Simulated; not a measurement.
Born–Oppenheimer molecular dynamics of BF3 + H2 (6 atoms, charge 0, multiplicity 1). It goes on from the last frame of an earlier run, with new velocities.

Method: RKS PBE0/def2-SVP.

| Item | Value |
| --- | --- |
| ensemble | NVE (velocity Verlet) |
| time step | 0.25 fs |
| steps asked | 250 |
| starting velocities drawn for | 100 K |
| seed | 506040 |

Frames 5 fs apart, positions in Å, forces in eV/Å.

Velocities at 2.5 fs (Å/ps):

```
H 9.00 -0.20 8.68
H 3.51 5.90 -4.38
F 0.20 1.48 0.67
B 0.55 -2.84 -0.46
F 1.75 0.06 1.25
F -2.92 -0.22 -1.89
```

```xyz
6
Properties=species:S:1:pos:R:3:forces:R:3 time_fs=2.5 energy_less_start_eV=0.016 T=69
H 0.819 -2.109 -1.849 0.08 0.03 0.03
H 0.162 -2.391 -2.100 -0.08 -0.02 -0.01
F -0.542 -1.085 1.162 -0.17 -1.26 0.38
B -0.050 0.071 0.910 1.61 2.07 -0.33
F -0.839 0.999 0.395 0.43 -0.23 0.21
F 1.252 0.375 1.147 -1.87 -0.60 -0.28
6
Properties=species:S:1:pos:R:3:forces:R:3 time_fs=7.5 energy_less_start_eV=-0.047 T=191
H 0.848 -2.117 -1.812 0.16 0.05 0.07
H 0.196 -2.353 -2.113 -0.16 -0.04 -0.06
F -0.542 -1.085 1.167 0.11 -0.64 0.21
B -0.033 0.079 0.904 -0.04 0.80 -0.20
F -0.827 0.998 0.402 0.15 0.08 -0.02
F 1.228 0.371 1.136 -0.22 -0.25 -0.01
6
Properties=species:S:1:pos:R:3:forces:R:3 time_fs=12.5 energy_less_start_eV=0.008 T=84
H 0.882 -2.124 -1.772 -0.27 -0.08 -0.14
H 0.225 -2.313 -2.126 0.27 0.09 0.16
F -0.541 -1.094 1.176 0.58 0.65 -0.15
B -0.018 0.102 0.894 -2.16 -1.74 0.21
F -0.815 0.998 0.409 -0.49 0.78 -0.44
F 1.202 0.363 1.125 2.07 0.30 0.36
6
Properties=species:S:1:pos:R:3:forces:R:3 time_fs=17.5 energy_less_start_eV=-0.032 T=161
H 0.904 -2.137 -1.740 0.11 0.02 0.07
H 0.267 -2.266 -2.128 -0.11 -0.01 -0.06
F -0.533 -1.096 1.183 0.13 0.22 -0.12
B -0.043 0.093 0.889 -0.37 -1.20 0.52
F -0.808 1.008 0.410 -0.90 0.89 -0.58
F 1.199 0.359 1.118 1.14 0.08 0.18
6
Properties=species:S:1:pos:R:3:forces:R:3 time_fs=22.5 energy_less_start_eV=-0.012 T=123
H 0.928 -2.148 -1.705 0.11 0.01 0.08
H 0.305 -2.217 -2.129 -0.11 0.00 -0.06
F -0.524 -1.096 1.188 -0.71 -1.27 0.21
B -0.075 0.063 0.893 1.83 1.82 -0.01
F -0.812 1.028 0.405 -0.43 -0.17 -0.11
F 1.209 0.355 1.114 -0.68 -0.39 -0.11
6
Properties=species:S:1:pos:R:3:forces:R:3 time_fs=27.5 energy_less_start_eV=-0.022 T=143
H 0.955 -2.160 -1.666 -0.26 0.00 -0.18
H 0.341 -2.164 -2.130 0.25 0.01 0.20
F -0.523 -1.110 1.196 -0.46 -0.36 -0.01
B -0.073 0.066 0.898 1.04 1.60 -0.24
F -0.821 1.046 0.399 0.15 -0.94 0.32
F 1.212 0.347 1.108 -0.73 -0.30 -0.10
6
Properties=species:S:1:pos:R:3:forces:R:3 time_fs=32.5 energy_less_start_eV=-0.006 T=112
H 0.969 -2.171 -1.635 0.13 -0.01 0.12
H 0.390 -2.109 -2.118 -0.13 0.02 -0.10
F -0.527 -1.127 1.203 0.33 1.71 -0.48
B -0.051 0.101 0.898 -1.26 -1.05 -0.01
F -0.829 1.052 0.396 0.37 -0.85 0.40
F 1.208 0.336 1.101 0.55 0.18 0.08
6
Properties=species:S:1:pos:R:3:forces:R:3 time_fs=37.5 energy_less_start_eV=0.009 T=82
H 0.985 -2.181 -1.600 0.05 -0.01 0.06
H 0.436 -2.052 -2.107 -0.06 0.02 -0.05
F -0.528 -1.125 1.205 0.39 1.98 -0.52
B -0.052 0.115 0.898 -1.24 -1.89 0.17
F -0.832 1.049 0.398 0.18 -0.45 0.25
F 1.209 0.326 1.095 0.67 0.34 0.08
6
Properties=species:S:1:pos:R:3:forces:R:3 time_fs=42.5 energy_less_start_eV=-0.047 T=192
H 0.999 -2.191 -1.562 -0.22 0.09 -0.20
H 0.482 -1.992 -2.096 0.21 -0.07 0.22
F -0.524 -1.100 1.200 -0.38 0.12 -0.05
B -0.076 0.093 0.901 1.02 0.04 -0.02
F -0.833 1.039 0.403 -0.06 -0.26 0.14
F 1.217 0.321 1.090 -0.57 0.09 -0.08
6
Properties=species:S:1:pos:R:3:forces:R:3 time_fs=47.5 energy_less_start_eV=0.001 T=99
H 1.001 -2.194 -1.532 0.12 -0.06 0.16
H 0.540 -1.935 -2.071 -0.13 0.08 -0.15
F -0.526 -1.074 1.195 -1.11 -2.07 0.51
B -0.079 0.072 0.903 1.93 2.24 -0.52
F -0.835 1.026 0.410 -0.08 -0.16 0.08
F 1.219 0.316 1.084 -0.73 -0.02 -0.10
6
Properties=species:S:1:pos:R:3:forces:R:3 time_fs=52.5 energy_less_start_eV=-0.052 T=200
H 1.005 -2.196 -1.496 0.01 0.00 0.03
H 0.593 -1.876 -2.049 -0.01 0.02 -0.02
F -0.539 -1.069 1.196 -0.33 -0.76 0.20
B -0.047 0.092 0.895 -0.42 0.00 -0.12
F -0.838 1.012 0.418 -0.12 0.41 -0.17
F 1.214 0.312 1.077 0.88 0.33 0.07
6
Properties=species:S:1:pos:R:3:forces:R:3 time_fs=57.5 energy_less_start_eV=0.006 T=88
H 1.005 -2.195 -1.457 -0.15 0.16 -0.20
H 0.649 -1.816 -2.025 0.14 -0.14 0.22
F -0.557 -1.075 1.199 0.56 0.68 -0.17
B -0.023 0.113 0.885 -2.16 -2.07 0.38
F -0.842 1.003 0.423 -0.17 0.87 -0.37
F 1.220 0.312 1.071 1.78 0.50 0.15
```

Of the whole run (62 fs, mean temperature of the second half 133 K): The conserved energy stayed within 0.0083 meV per atom of its start (net change -0.005 meV per atom), so the integration is sound. The system heated up, since it started high on the potential surface and ran downhill. A run of 0.062 ps of so small a system gives no equilibrium averages.

Run time: 3.8 min on 1 thread of Arm Neoverse V2 (shared host), peak memory 0.1 GiB.
